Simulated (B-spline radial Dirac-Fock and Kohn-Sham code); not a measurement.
# Scattering functions of Pa⁴⁷⁺

System: protactinium as Pa⁴⁷⁺, [Kr] 4d8.

The computed values come from a radial finite-basis atomic code: Dirac-Fock orbitals of the configuration average with a finite nucleus. f₀ is the Fourier transform of the spherical electron density, S the Waller-Hartree incoherent function, and s = sin θ/λ. The electron scattering factor follows from the Mott-Bethe formula f_e = 0.023934 Å⁻¹·(Z − f₀)/s².

```csv
s (Å⁻¹),f₀,S,f_e (Å)
0,44.000,0.000,–
0.05,43.958,0.035,450.365
0.07,43.917,0.069,229.977
0.09,43.863,0.114,139.281
0.11,43.795,0.170,93.371
0.13,43.715,0.237,66.966
0.17,43.514,0.404,39.326
0.21,43.262,0.611,25.909
0.27,42.790,0.996,15.828
0.33,42.213,1.463,10.722
0.42,41.164,2.295,6.762
0.53,39.624,3.485,4.378
0.66,37.517,5.054,2.939
0.83,34.467,7.228,1.964
1.04,30.567,9.896,1.337
1.3,26.049,12.982,0.920
1.64,21.280,16.596,0.620
2.05,17.388,20.370,0.419
2.58,14.297,24.269,0.276
3.23,11.517,27.744,0.182
4.06,8.510,30.971,0.120
5.09,6.104,33.942,0.078
6.39,4.767,36.625,0.051
```

f₀ starts at the number of electrons, 44, and has fallen to half at s ≈ 1.59 Å⁻¹. The sum of ⟨r²⟩ over the electrons is 2.302 bohr². For an ion f_e diverges as s goes to zero, because of the net charge.
